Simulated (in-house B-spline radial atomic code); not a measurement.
What moves the levels of Hs ([Rn] 5f14 6d6 7s2)? Method: Dirac-Hartree-Fock, average of configuration, Fermi nucleus of rms radius 5.96664 fm. Calculated with an all-electron radial atomic-structure program (B-spline basis).

Baseline run (computed): total energy -42837.5913 hartree, 1s1/2 at -6412.094 hartree, 6d5/2 at -8.7103 eV with <r> = 2.124 bohr.

Scaling the speed of light c (a factor of 100 is close to the non-relativistic limit):

```json
{"c/c0": "0.95", "ΔE (hartree)": "-924.18", "6d5/2 level (eV)": "-8.158", "6d5/2 <r> (bohr)": "2.162"}
{"c/c0": "0.98", "ΔE (hartree)": "-338.67", "6d5/2 level (eV)": "-8.49744", "6d5/2 <r> (bohr)": "2.138"}
{"c/c0": "1.02", "ΔE (hartree)": "304.64", "6d5/2 level (eV)": "-8.91241", "6d5/2 <r> (bohr)": "2.111"}
{"c/c0": "1.5", "ΔE (hartree)": "3428.6", "6d5/2 level (eV)": "-11.6074", "6d5/2 <r> (bohr)": "1.977"}
{"c/c0": "100", "ΔE (hartree)": "5285.8", "6d5/2 level (eV)": "-13.7543", "6d5/2 <r> (bohr)": "1.902"}
```

Changing the nucleus:

```tsv
nucleus	ΔE (eV)
Gaussian nucleus of rms radius 5.96664 fm	-30.6
uniform spherical nucleus of rms radius 5.96664 fm	5.79
Gaussian nucleus of rms radius 0.01 fm	-2800
Fermi nucleus of rms radius 5.8473 fm	-67.2
Fermi nucleus of rms radius 6.086 fm	67.4
```

A larger nucleus binds the electrons less, roughly as the density at the nucleus times the change of the nuclear <r²>. At equal rms radius the shape enters only through higher moments. A radius of 0.01 fm is nearly a point.

Question: The nuclear charge is raised by 0.1. What does the Hellmann-Feynman theorem predict for the energy, and what is found?

Answer: dE/dZ ≈ -Σ<1/r>, which is -1078.8 at the start and -1080.94 at the end; their mean times 0.1 is -107.99 hartree, and the two runs differ by -107.93 hartree. The gap comes from the finite nucleus, inside which the potential is weaker than 1/r.

Timing: 12 timed runs behind this took 0.93 to 3.8 s of wall time each (median 1.7 s), on one thread (processor not recorded).
